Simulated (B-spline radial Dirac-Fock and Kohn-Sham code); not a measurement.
**X-ray scattering factor of K**

System: the free potassium atom in the configuration [Ar] 4p1 (not the ground configuration).

Level of theory: Dirac-Fock densities; a radial finite-basis atomic code. f₀ is the Fourier transform of the spherical electron density, S the Waller-Hartree incoherent function, and s = sin θ/λ.

```tsv
s (Å⁻¹)	f₀	S
0	19.000	0.000
0.07	17.412	1.788
0.09	16.891	2.254
0.11	16.380	2.771
0.14	15.564	3.610
0.17	14.678	4.462
0.21	13.456	5.550
0.26	12.002	6.778
0.32	10.518	8.042
0.39	9.209	9.244
0.48	8.077	10.420
0.6	7.125	11.554
0.74	6.298	12.594
0.91	5.351	13.687
1.13	4.187	14.860
1.4	3.045	15.906
1.72	2.180	16.699
2.13	1.615	17.301
2.63	1.308	17.758
3.25	1.099	18.154
4.01	0.892	18.489
4.96	0.666	18.738
6.13	0.451	18.887
```

f₀ starts at the number of electrons, 19, and has fallen to half at s ≈ 0.37 Å⁻¹. The sum of ⟨r²⟩ over the electrons is 77.34 bohr². It fixes the forward electron scattering factor, f_e(0) = (a₀/3)Σ⟨r²⟩ = 13.643 Å.

Values without a named source are computed, but for edge energies of neutral atoms, which are taken from tables.
